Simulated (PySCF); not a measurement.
## What settings do to a single point of [Ce(Cp)(COT)]+

The sound run of [Ce(Cp)(COT)]+ (singlet) uses PySCF 2.14.0, RKS PBE0, Ce lcecp-2-SVP with ECP46, C def2-SVP, H def2-SVP; non-relativistic Hamiltonian with scalar-relativistic core potentials where named; density fitting; no spin-orbit coupling, grid (50, 194), threshold 1e-8 Eh and 55 cycles, at the relaxed geometry:

```xyz
27

Ce    0.0005    0.0000    0.0634
C     1.2068    0.0000    2.4423
C     0.3728    1.1478    2.4418
C    -0.9765    0.7094    2.4410
C    -0.9765   -0.7094    2.4410
C     0.3728   -1.1478    2.4418
H     2.2977    0.0000    2.4763
H     0.7098    2.1854    2.4756
H    -1.8591    1.3506    2.4739
H    -1.8591   -1.3506    2.4739
H     0.7098   -2.1854    2.4756
C     1.8508    0.0000   -1.7388
C     1.3088   -1.3088   -1.7389
C     0.0001   -1.8508   -1.7384
C    -1.3088   -1.3087   -1.7377
C    -1.8507    0.0000   -1.7380
C    -1.3088    1.3087   -1.7377
C     0.0001    1.8508   -1.7384
C     1.3088    1.3088   -1.7389
H     2.9405    0.0000   -1.6501
H     2.0793   -2.0792   -1.6497
H     0.0001   -2.9404   -1.6491
H    -2.0792   -2.0792   -1.6483
H    -2.9403    0.0000   -1.6480
H    -2.0792    2.0792   -1.6483
H     0.0001    2.9404   -1.6491
H     2.0793    2.0792   -1.6497
```

There Ce1 has a Mulliken charge of 1.11 e and the dipole about the centre of mass is 0.21 D. Each run below changes one thing and starts from free metal ions and neutral atoms unless it says otherwise; with 55 cycles, smearing, a level shift and second-order steps follow where DIIS fails, and their cycles count. Energy shifts count from the sound run. On f atoms grids over 110 angular points are at least (60, 302).

```
         change    outcome  cycles  energy shift (eV)  largest force component (eV/Å)  charge on Ce1 (e)  dipole about the centre of mass (D)
 grid (40, 110)  converged      10             0.0177                            0.03               1.11                                 0.21
threshold 1e-05  converged       7             0.0001                            0.01               1.11                                 0.20
```

Question: One further run converged with energy shift (eV) 4.39, largest force component (eV/Å) 3.11, charge on Ce1 (e) 0.99, dipole about the centre of mass (D) 0.01. Which change was it?
A. charge changed by +5, spin kept, limit 86 cycles
B. start from the bare core Hamiltonian, limit 85 cycles
C. all coordinates × 0.94

Answer: C.

Question: And the other changes listed?

Answer: 
| change | outcome | cycles | energy shift (eV) | largest force component (eV/Å) | charge on Ce1 (e) | dipole about the centre of mass (D) |
| --- | --- | --- | --- | --- | --- | --- |
| charge changed by +5, spin kept, limit 86 cycles | refused | – | – | – | – | – |
| start from the bare core Hamiltonian, limit 85 cycles | converged | 22 | 0.0000 | 0.01 | 1.11 | 0.21 |

Forces carry noise of the integration grid, about 0.01 to 0.03 eV/Å.

No frequency check is given that shows the relaxed geometry to be a minimum.

Cost: 6 of the runs behind this (PySCF; inputs of 27 atoms) took 21 s to 4.7 min of wall time each (median 26 s), on 8 threads of Arm Neoverse V1. The hosts were shared with other jobs.
